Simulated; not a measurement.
Reactions of C₃H₆B₂, SMILES `CBC1=CB1`.

Computed with an electronic-structure code on PBE0-D4/def2-TZVP structures; ΔE is electronic, products minus reactants. CBS: MP2 limit from def2 TZ/QZ plus the TZ coupled-cluster correction, frozen cores. This one scheme is used for every species. Triplets are unrestricted, without spin–orbit coupling. For Br outer-core shells are correlated without core-valence functions, which leaves a few kJ/mol of doubt a bond. Scalar relativity is left out up to krypton. Each species was taken in one conformer, which may not be the lowest.

Task: Order these by ΔE at CCSD(T)/CBS, lowest first. (An estimate is asked.)
A. `CBC1=CB1` + NH₃ → `CBN` + `B1C=C1`
B. `CBC1=CB1` → `BC(B)=C=C`
C. `CBC1=CB1` + CH₃NH₂ → `CBNC` + `B1C=C1`
D. `CBC1=CB1` + `[NH2][Al]([F])[Br]` → `C[NH][Al]([F])[Br]` + `BC1=CB1`
E. `CBC1=CB1` + CH₃NH₂ → `CNC1=CB1` + `BC`
F. `CBC1=CB1` → `BC1=CB1` + `[CH2]` (triplet)
G. `CBC1=CB1` + `CCS` → `CBSCC` + `B1C=C1`

Result: C (-23.6 kcal/mol), A (-20.6 kcal/mol), G (-11.9 kcal/mol), E (+12.1 kcal/mol), D (+21.6 kcal/mol), B (+26.1 kcal/mol), F (+115.2 kcal/mol).

Largest T1 diagnostic: 0.013, for `BC1=CB1`.

Wall-clock times of runs on species here (3 to 14 atoms): PBE0-D4/def2-TZVP relaxation (15 runs), 2.4 to 33 s each; PBE0-D4/def2-TZVP vibrational analysis (14 runs), 1.9 s to 3.7 min each. They ran on 2 to 4 threads of various AMD EPYC, Arm Neoverse and Intel Xeon processors (where recorded). Some hosts were shared, and the program was a development build.
